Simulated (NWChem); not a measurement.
```json
[
 {"": "A", "SMILES": "CO[Si]F", "formula": "CH3FOSi, singlet", "geometry optimised at": "PBE0/def2-SVP"},
 {"": "B", "SMILES": "[Cl][HfH3]", "formula": "HfH3Cl", "geometry optimised at": "PBE0/def2-SVP"},
 {"": "C", "SMILES": "Cl[Si](N)(N)N", "formula": "SiN3H6Cl", "geometry optimised at": "PBE0/def2-SVP"},
 {"": "D", "SMILES": "BO", "formula": "BH3O", "geometry optimised at": "PBE0-D3(BJ)/def2-TZVP"}
]
```

Question: Rank by dipole moment, lowest first, as NWChem gives it at B3LYP/def2-TZVP; def2 core potentials past Kr. Flexible species stand in one conformer each, which need not be the lowest.

Answer: B (0.45 D), A (1.22 D), D (1.61 D), C (2.50 D)
